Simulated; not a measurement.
Minus the highest occupied eigenvalue as an estimate of the ionisation energy, Ac80+ to Ac88+. The LB94 potential has the -1/r tail that LDA and GGA lack but no energy functional. All-electron calculation, non-relativistic Kohn-Sham, LB94 model potential, spin-polarised, spherical densities, point nucleus; open shells are filled with parallel spins first (spin-orbit coupling, left out, can overturn this in heavy ions); relativity is left out, which matters for an element this heavy. Program: a radial shooting solver on a logarithmic mesh with Libxc functionals.

| species | configuration | HOMO | -e(HOMO) (eV) | <r> (bohr) | IE, NIST (eV) | kind |
|---|---|---|---|---|---|---|
| Ac80+ | [He] 2s2 2p5 | 2p down | 23409 | 0.0588 | 23890 | theory |
| Ac81+ | [He] 2s2 2p4 | 2p down | 23791 | 0.0585 | 24340 | theory |
| Ac82+ | [He] 2s2 2p3 | 2p up | 24271 | 0.0582 | 24760 | theory |
| Ac83+ | [He] 2s2 2p2 | 2p up | 24666 | 0.0579 | 28610 | theory |
| Ac84+ | [He] 2s2 2p1 | 2p up | 25056 | 0.0577 | 29160 | theory |
| Ac85+ | [He] 2s2 | 2s | 25609 | 0.0686 | 29850 | theory |
| Ac86+ | [He] 2s1 | 2s up | 25966 | 0.0684 | 30293.1 | theory |
| Ac87+ | [He] | 1s | 106054 | 0.0169 | 119946 | theory |
| Ac88+ | 1s1 | 1s up | 107559 | 0.0169 | 122063 | theory |

Reference values: NIST Atomic Spectra Database (exp. = measured, semi-emp. = semi-empirical, theory = theoretical value adopted there). Relativity is left out here, which matters for elements this heavy. Open shells are spherical and high-spin; term and fine-structure splittings are not resolved. For the highly charged ions the gap to NIST does not measure LB94 alone. Relativity, which these runs lack, binds the s electron of Ac88+ more strongly by about 15000 eV (Dirac minus Schroedinger energy of a one-electron ion with the same level; inner penetration adds to it), while NIST minus -e(HOMO) is 14504.4 eV. Steps in the NIST column where removal passes from j = l + 1/2 to j = l - 1/2 have no counterpart in these runs.

Timing: 9 timed runs behind this took 0.03 to 0.08 s of wall time each (median 0.06 s), on one thread (processor not recorded).
